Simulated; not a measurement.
The numbers below are computed, except where a source is named.
Q: All-electron atom: Fr LIX in [Ar] 3d10 4s1. Level of theory: scalar-relativistic Kohn-Sham, PBE, spin-polarised, spherical densities, point nucleus; open shells are filled with parallel spins first (spin-orbit coupling, left out, can overturn this in heavy ions) (a radial shooting solver on a logarithmic mesh with Libxc functionals). Some entries of the table are withheld. Estimate them.

orbital,occ.,eigenvalue (eV),r(max) (bohr)
1s up,1,-104905.2,0.008941
1s down,1,-104903.6,0.008941
2s up,1,-21966.52,0.05243
2s down,1,-21965.46,0.05243
2p up,3,-19095.98,0.04418
2p down,3,-19094.95,0.04419
3s up,1,-7807.257,0.1467
3s down,1,-7805.295,0.1467
3p up,3,-6989.623,0.1476
3p down,3,-6987.544,0.1476
3d up,5,(1),0.1198
3d down,5,(2),0.1198
4s up,1,-3893.872,0.3069
4s down,0,-3885.288,0.3067
4p up,0,-3582.003,0.3182
4p down,0,-3573.180,0.3181
5s up,0,-2333.596,0.5328

A: 
(1) 3d up eigenvalue (eV): -6258.498
(2) 3d down eigenvalue (eV): -6256.724

The run behind this took 0.19 s of wall time on one thread (processor not recorded).
